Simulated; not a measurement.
Values are calculated unless marked as measured or tabulated.
Isoelectronic series with 17 electrons, all held in the configuration [Ne] 3s2 3p5, which need not be the ground one along the series. Level of theory: scalar-relativistic Kohn-Sham, r2SCAN, spin-polarised, spherical densities, finite nucleus; open shells are filled with parallel spins first (spin-orbit coupling, left out, can overturn this in heavy ions); meta-GGA in the generalised Kohn-Sham scheme; Fermi nuclear charge, rms radius of each element as measured or else 0.836 A^(1/3) + 0.57 fm (a radial shooting solver on a logarithmic mesh with Libxc functionals). Total energies (hartree) and mean radii <r> (bohr):

ion,E (hartree),3p down,3p up,3s down,3s up
Cl,-461.59562,1.857,1.820,1.551,1.540
Ti5+,-846.76958,0.9984,0.9937,0.9578,0.9542
Co10+,-1355.14605,0.7018,0.6998,0.6971,0.6953
Ge15+,-1988.36321,0.5432,0.5421,0.5485,0.5474
Rb20+,-2748.74853,0.4434,0.4427,0.4517,0.4510
Mo25+,-3639.21097,0.3744,0.3739,0.3834,0.3828
Ag30+,-4663.27610,0.3237,0.3233,0.3323,0.3319
Te35+,-5825.13837,0.2848,0.2845,0.2926,0.2923
La40+,-7129.7754,0.2540,0.2538,0.2608,0.2606
Sm45+,-8583.0132,0.2289,0.2288,0.2346,0.2345
Ho50+,-10191.7857,0.2081,0.2080,0.2127,0.2125
Hf55+,-11964.2021,0.1906,0.1904,0.1940,0.1938
Ir60+,-13909.9972,0.1755,0.1754,0.1777,0.1776
Pb65+,-16040.5989,0.1624,0.1623,0.1635,0.1634
Fr70+,-18369.6054,0.1510,0.1509,0.1508,0.1507
U75+,-20913.8735,0.1408,0.1408,0.1394,0.1394
Bk80+,-23695.1319,0.1318,0.1317,0.1291,0.1291
No85+,-26737.4019,0.1237,0.1236,0.1196,0.1196
Bh90+,-30073.4899,0.1163,0.1163,0.1109,0.1109
Cn95+,-33743.5916,0.1096,0.1096,0.1027,0.1027
Ts100+,-37802.3056,0.1035,0.1035,0.09505,0.09504

Timing: 21 timed runs behind this needed 0.12 to 0.18 s of wall time each (median 0.14 s), on one thread (processor not recorded).
